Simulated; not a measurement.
Basis sets compared for cis-V(NH3)2(acac)2 (C₁₀H₂₀N₂O₄V). Charge 0, multiplicity 4. Geometry PBE-D4/def2-SVP. The program on 2 threads of AMD EPYC 7R13 on a shared host and a share (18 GiB) of an NVIDIA H100 80GB HBM3; times are rough, and most runs start from earlier orbitals.

Cartesian coordinates in Å:
```
C -1.637 -1.972 0.069
C -2.200 -3.074 -0.804
C -2.359 -1.549 1.213
C -1.996 -0.485 2.076
C -2.889 -0.119 3.241
C 2.298 0.502 -1.729
C 3.593 0.162 -2.435
C 1.437 1.491 -2.269
C 0.184 1.881 -1.734
C -0.661 2.894 -2.475
N 1.444 -1.550 1.722
N 1.422 1.732 1.560
O -0.507 -1.486 -0.322
O -0.935 0.239 1.937
O 2.056 -0.168 -0.652
O -0.331 1.434 -0.637
V 0.465 0.030 0.533
H 2.281 -1.804 1.177
H 0.816 -2.367 1.711
H 1.730 -1.401 2.698
H 2.356 1.659 1.982
H 0.755 1.996 2.301
H 1.452 2.512 0.888
H -3.101 -3.549 -0.372
H -2.460 -2.659 -1.801
H -1.425 -3.848 -0.982
H -3.302 -2.071 1.431
H -3.747 -0.808 3.358
H -3.279 0.914 3.105
H -2.302 -0.110 4.184
H 3.793 0.815 -3.305
H 4.444 0.233 -1.724
H 3.564 -0.894 -2.783
H 1.753 1.973 -3.205
H -0.137 3.346 -3.338
H -0.986 3.696 -1.780
H -1.589 2.405 -2.840
```

Single mean-field runs in def2-TZVP are fitted with def2-universal-jkfit. Another isomer (quartet) lies 0.13 eV lower at PBE0-D4/def2-TZVP; other spin states weren't run for this one.

Binding counts from free atoms (C triplet, N quartet, O triplet, V quartet, H doublet) in the same basis, without a counterpoise term.

| level | functions | energy (Eh) | HOMO (eV) | LUMO (eV) | binding per atom (eV) | wall time |
| --- | --- | --- | --- | --- | --- | --- |
| PBE-D4/def2-SVP | 355 | -1745.8666 | -2.03 | -1.50 | – | 8.5 s |
| PBE0-D4/def2-SVP | 355 | -1745.9236 | -3.50 | -0.54 | 4.49 | 8.5 s |

Q: Estimate the rows for PBE-D4/def2-TZVP (with forces), PBE0-D4/def2-TZVP.

A: 
```
                         level  functions  energy (Eh)  HOMO (eV)  LUMO (eV)  binding per atom (eV)  wall time
PBE-D4/def2-TZVP (with forces)        661   -1746.8876      -2.30      -1.79                      –      8.5 s
             PBE0-D4/def2-TZVP        661   -1746.9298      -3.71      -0.79                      –        8 s
```
